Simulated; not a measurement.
`C[CH2][AlH][OH]` + `CC[SiH3]` → `C[CH2][AlH][SiH3]` + ethanol  (formal exchange of groups at the Al–O bond)

Program: an electronic-structure code. Geometries: PBE0-D4/def2-TZVP. ΔE: electronic, gas phase. CCSD(T)/CBS adds triple-zeta CCSD(T) − MP2 to the extrapolated MP2 energy (def2 sets, frozen cores). Each species was taken in one conformer, which may not be the lowest.

| species | HF/def2-TZVPP energy (Eh) |
| --- | --- |
| `C[CH2][AlH][OH]` | -396.71872 |
| `CC[SiH3]` | -369.36557 |
| `C[CH2][AlH][SiH3]` | -611.85558 |
| `CCO` | -154.14878 |

(1) Work out ΔE.

Largest T1 diagnostic among the species: 0.011.

Answers

(1) ΔE = (-611.85558) + (-154.14878) − (-396.71872) − (-369.36557) = 0.07993 Eh = +50.2 kcal/mol. CCSD(T)/CBS gives +51.1 kcal/mol.

From PBE to PBE0 (25 % exact exchange), in def2-TZVPP and without D4, ΔE moves by +1.1 kcal/mol.

Wall-clock times of runs on species here: PBE0-D4/def2-TZVP vibrational analysis (3 runs), 63 s to 1.8 min each. They ran on 2 threads (processor not recorded). Development build of the program.
